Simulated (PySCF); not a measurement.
**The third ionisation energy along the 6p block**

Calculated with PySCF 2.14 from differences of total energies of unrestricted determinants, without spin-orbit coupling. Values in eV. The last column holds reference values (NIST; (s) semi-empirical, (t) theoretical, else measured). Unmarked ones compare directly (S terms, centres of terms, or small fine structure); those marked * lie between the lowest fine-structure levels and include a spin-orbit shift.

```tsv
element	configurations	UHF	LDA	PBE	PBE0	MP2 (valence)	SCS-MP2 (valence)	reference
Tl (aug-cc-pVQZ-PP with one added diffuse shell each of s, p, d, f, g type with ECP60MDF, ECP)	[Xe] 4f14 5d10 6s1 → [Xe] 4f14 5d10	28.160	30.764	30.307	29.959	n/a	n/a	29.852
Pb (aug-cc-pVQZ-PP with one added diffuse shell each of s, p, d, f, g type with ECP60MDF, ECP)	[Xe] 4f14 5d10 6s2 → [Xe] 4f14 5d10 6s1	29.766	32.606	32.100	31.752	30.359	30.477	31.937
Bi (aug-cc-pVQZ-PP with one added diffuse shell each of s, p, d, f, g type with ECP60MDF, ECP)	[Xe] 4f14 5d10 6s2 6p1 → [Xe] 4f14 5d10 6s2	23.052	23.883	23.638	23.665	23.280	23.272	25.571 *
Po (aug-cc-pVQZ-PP with one added diffuse shell each of s, p, d, f, g type with ECP60MDF, ECP)	[Xe] 4f14 5d10 6s2 6p2 → [Xe] 4f14 5d10 6s2 6p1	25.603	26.360	26.116	26.182	25.919	25.862	27.3 ± 0.7 (s) *
At (aug-cc-pVQZ-PP with one added diffuse shell each of s, p, d, f, g type with ECP60MDF, ECP)	[Xe] 4f14 5d10 6s2 6p3 → [Xe] 4f14 5d10 6s2 6p2	28.231	28.842	28.619	28.737	28.637	28.523	26.58 ± 0.05 (s) *
Rn (aug-cc-pVQZ-PP with one added diffuse shell each of s, p, d, f, g type with ECP60MDF, ECP)	[Xe] 4f14 5d10 6s2 6p4 → [Xe] 4f14 5d10 6s2 6p3	27.526	29.039	28.667	28.673	28.274	28.362	29.4 ± 1 (s) *
```

For Po, At, Rn a determinant mixes LS terms or the coupling is close to jj, so these rows are model values.

"Valence" correlates the outer s and p shells and, in groups 3 to 12 and the f block, the outer d or f shell, open or full, or the next shell where the ion has no valence electron left; the wider scheme adds the next inner shell.
